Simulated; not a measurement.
Ideal-gas functions of CH₅FGe, SMILES `F[CH2][GeH3]` at 600 K and 1 bar, from a frequency run at PBE0-D4/def2-TZVP.

Molar mass 108.66 g/mol, point group Cs (symmetry number 1), electronic degeneracy 1, moments of inertia 19.149, 144.629, 154.235 u Å². Harmonic wavenumbers (cm⁻¹, unscaled): 120, 222, 470, 498, 665, 819, 828, 883, 884, 1069, 1252, 1309, 1471, 2151, 2167, 2171, 3054, 3113.

Use S(trans) = R[1.5 ln M + 2.5 ln T − 1.1517]; rotational temperatures θ = 24.2544 K / I; S(rot) = R[ln(√π/σ · √(T³/θAθBθC)) + 1.5]; for each mode x = 1.438777 ν̃/T, S = R[x/(eˣ − 1) − ln(1 − e⁻ˣ)] and H = RT x/(eˣ − 1); 1 cm⁻¹ = 0.0119627 kJ/mol; R = 8.31446 J/(mol·K).

Q: By hand: the entropy, in J/(mol·K).

A: Translation 181.9. Rotation: θ = 1.2666, 0.1677, 0.1573 K, giving 111.1. Vibration, mode by mode: 18.70, 13.65, 7.75, 7.32, 5.26, 3.92, 3.86, 3.47, 3.47, 2.45, 1.73, 1.55, 1.14, 0.30, 0.29, 0.28, 0.05, 0.04, in all 75.2. Electronic 0.0. Sum 368.2 J/(mol·K).

Q: By hand: H − E and G − E in kJ/mol, counted from the electronic energy.

A: Zero-point energy ½ × 23146 × 0.0119627 = 138.4; thermal vibration 25.0; translation, rotation and pV give 4 RT = 20.0. H − E = 183.4 kJ/mol, and G − E = 183.4 − 600 × 368.2/1000 = -37.5 kJ/mol.

Vibration gives 20 % of the entropy, 18.7 J/(mol·K) of it from the mode under 150 cm⁻¹: soft modes count most, and the harmonic formula is weakest for them.

Wall-clock times of runs on this molecule (8 atoms): PBE0-D4/def2-TZVP relaxation, 17 s; PBE0-D4/def2-TZVP vibrational analysis, 85 s. They ran on 2 threads of Arm Neoverse V1. The hosts were shared, and the program was a development build.
